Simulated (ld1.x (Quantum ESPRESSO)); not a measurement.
What the settings do to the TM potential of Th (Z = 90)

Base potential:

Th, norm-conserving Troullier–Martins (Kleinman–Bylander form), made with ld1.x (Quantum ESPRESSO) 7.5 (PBE, scalar-relativistic). Core [Rn], reference 5f0 6d2 7s1 7p0 (charge +1). Waves: 7s (bound): rc 3.40 bohr; 7p (bound, empty): rc 3.35 bohr; 6d (bound): rc 2.50 bohr; 5f (bound, empty): rc 1.35 bohr. Local part: all-electron potential smoothed inside 2.65 bohr (lloc = -2). Core correction: Bessel-smoothed model core inside 0.85 bohr.

All-electron outer shells of the reference configuration (PBE, scalar-relativistic, ld1.x):

```tsv
shell	level (eV)	outermost node (bohr)	outermost maximum (bohr)
6s	-51.90	0.81	1.42
6p	-29.33	0.93	1.67
5f	-9.78	0.46	1.15
7s	-9.46	1.81	3.40
6d	-8.65	1.12	2.37
7p	-5.49	2.24	4.43
```

Cutoffs, loose and tight: the cutoffs (Ry, on a coarse ladder) from which the occupation-weighted sum of valence levels, in a spherical-Bessel basis at the reference potential, stays within 10 and 1 mRy of its value at 400 Ry. They do not see the model core or the augmentation charge, which bear on the density cutoff. Test errors are all-electron minus pseudo excitation energies from the reference, over the configurations 5f0 6d2 7s2 7p0; 5f0 6d2 7s0 7p0; 5f0 6d1 7s0 7p0; 5f0 6d3 7s0 7p0; 5f1 6d1 7s1 7p0; 5f1 6d1 7s2 7p0; 5f0 6d2 7s0 7p1. A dash means not determined; rows that change the core or the reference have their own tests. The largest error is taken over the tests solved by every variant that gives reliable tests at all: 5f0 6d1 7s0 7p0; 5f0 6d2 7s0 7p0; 5f0 6d2 7s0 7p1; 5f0 6d3 7s0 7p0.

For the base: The cutoffs count occupied waves only; the empty 5f level needs 100 Ry at the loose tolerance.

A true bound ghost makes a file unfit for plane-wave use even where its test errors are small: the radial tests pick states by their node count and pass the ghost by. Where a test does run into it, the solver fails or the error is huge.

| change | outcome | cutoff, loose | cutoff, tight | bound ghosts | largest test error (meV) |
| --- | --- | --- | --- | --- | --- |
| base | generated | 8 Ry | 18 Ry | s, p | -199 |
| wave 7p (bound): rc 3.35 bohr becomes 7p (bound): rc 3.76 bohr | generated | 8 Ry | 18 Ry | s, p | -199 |
| wave 6d (bound): rc 2.50 bohr becomes 6d (bound): rc 2.58 bohr | generated | 8 Ry | 18 Ry | s, p | -199 |
| all radii but the core radius scaled by about 1.08 (s 3.66, p 3.60, d 2.70, f 1.46 bohr); local potential all-electron potential smoothed inside 2.86 bohr (lloc = -2) | generated | 8 Ry | 18 Ry | s, p | -203 |
| reference 5f0 6d2 7s2 7p0 | generated | 8 Ry | 18 Ry | s | -247 over the solved tests; 2 of 7 tests not solved or not reliable |
| local potential all-electron potential smoothed inside 1.24 bohr (lloc = -2) | generated | 8 Ry | 18 Ry | s, p | -196 |
| local potential the p channel | generated | 8 Ry | 18 Ry | s | -239 |

Q: What comes out with this change to the base: wave 7s (bound): rc 3.40 bohr becomes 7s (bound): rc 2.10 bohr?

A: outcome: generated; cutoff, loose: 100 Ry; cutoff, tight: 200 Ry; bound ghosts: s, p; largest test error (meV): -350.

Q: What comes out with this change to the base: core [Xe] 4f14 5d10, valence charge 12; reference 5f0 6s2 6p6 6d2 7s2 7p0; waves now 6s (bound): rc 2.20 bohr; 6d (bound): rc 4.00 bohr; 5f (bound): rc 1.45 bohr; 6p (bound): rc 2.85 bohr; local potential the p channel; core correction Bessel-smoothed model core inside 1.40 bohr?

A: outcome: failed: run_pseudo: Errors in PS-KS equation. Cause: the pseudo-atom solver did not find the valence states with the expected number of nodes, which is the usual sign of a ghost state.

Cost: 9 timed runs behind this (1 unconverged or failed) lasted 1.6 to 7 s of wall time each (median 4.4 s), on one thread (processor not recorded).
